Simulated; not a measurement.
The numbers below are computed, except where a source is named.
Mc7+, 108 electrons, occupied as [Xe] 4f14 5d10 5f14 6s1 6p6 6d9 (not the ground configuration).

Level of theory: scalar-relativistic Kohn-Sham, r2SCAN, spin-polarised, spherical densities, finite nucleus; open shells are filled with parallel spins first (spin-orbit coupling, left out, can overturn this in heavy ions); meta-GGA in the generalised Kohn-Sham scheme; Fermi nuclear charge, rms radius 6.1 fm (estimated from 0.836 A^(1/3) + 0.57 fm) (a radial shooting solver on a logarithmic mesh with Libxc functionals).

Energy parts (eV):
part                       energy
total                 -1371868.26
kinetic                1861910.56
electron-nucleus      -3687184.63
Hartree                 472837.55
exchange-correlation    -19431.75

Orbitals (lengths in bohr, moments of r in powers of bohr):
| orbital | occ. | eigenvalue (eV) | <r^4> | <1/r> |
|---|---|---|---|---|
| 1s up | 1 | -207152.9 | 5.219e-08 | 201.3 |
| 1s down | 1 | -207152.6 | 5.219e-08 | 201.3 |
| 2s up | 1 | -42880.28 | 6.219e-06 | 47.51 |
| 2s down | 1 | -42880.06 | 6.219e-06 | 47.51 |
| 2p up | 3 | -31575.21 | 8.055e-06 | 32.57 |
| 2p down | 3 | -31575.00 | 8.055e-06 | 32.57 |
| 3s up | 1 | -11664.48 | 0.0002231 | 16.78 |
| 3s down | 1 | -11664.33 | 0.0002231 | 16.78 |
| 3p up | 3 | -8655.076 | 0.0003485 | 12.77 |
| 3p down | 3 | -8654.930 | 0.0003485 | 12.77 |
| 3d up | 5 | -6927.763 | 0.0002852 | 11.41 |
| 3d down | 5 | -6927.563 | 0.0002852 | 11.41 |
| 4s up | 1 | -3459.872 | 0.004142 | 7.301 |
| 4s down | 1 | -3459.544 | 0.004142 | 7.300 |
| 4p up | 3 | -2486.067 | 0.006990 | 5.833 |
| 4p down | 3 | -2485.757 | 0.006988 | 5.833 |
| 4d up | 5 | -1827.109 | 0.008554 | 5.194 |
| 4d down | 5 | -1826.751 | 0.008551 | 5.195 |
| 4f up | 7 | -1230.309 | 0.007656 | 4.818 |
| 4f down | 7 | -1229.973 | 0.007653 | 4.818 |
| 5s up | 1 | -996.0500 | 0.05929 | 3.451 |
| 5s down | 1 | -995.4334 | 0.05925 | 3.450 |
| 5p up | 3 | -671.9159 | 0.1104 | 2.791 |
| 5p down | 3 | -671.3368 | 0.1100 | 2.792 |
| 5d up | 5 | -428.4996 | 0.1845 | 2.395 |
| 5d down | 5 | -427.7207 | 0.1833 | 2.398 |
| 6s up | 1 | -270.1337 | 0.9287 | 1.615 |
| 6s down | 0 | -267.8103 | 0.9300 | 1.616 |
| 5f up | 7 | -206.4013 | 0.3846 | 1.984 |
| 5f down | 7 | -205.3402 | 0.3810 | 1.989 |
| 6p up | 3 | -176.8125 | 2.140 | 1.256 |
| 6p down | 3 | -174.7785 | 2.161 | 1.252 |
| 6d up | 5 | -106.2542 | 5.542 | 0.9752 |
| 6d down | 4 | -104.8517 | 5.650 | 0.9691 |

The highest occupied level is 6d down at -104.85 eV. The configuration is held as typed, so some empty levels lie below it. Spin moment in Bohr magnetons: 2. The spin density at the nucleus is 22267 e/bohr^3 (1s 90, 2s 20, 3s 31, 4s 29, 5s 37, 6s 22062). Summed over all electrons, <r^2> = 40.95 bohr^2, which gives a Langevin (diamagnetic) susceptibility term of -32.4 x 10^-6 cm^3/mol. The electron density at the nucleus is 5.38e+07 e/bohr^3 (large components only).

Cost: the calculation behind this took 0.23 s (wall time) on one thread (processor not recorded).
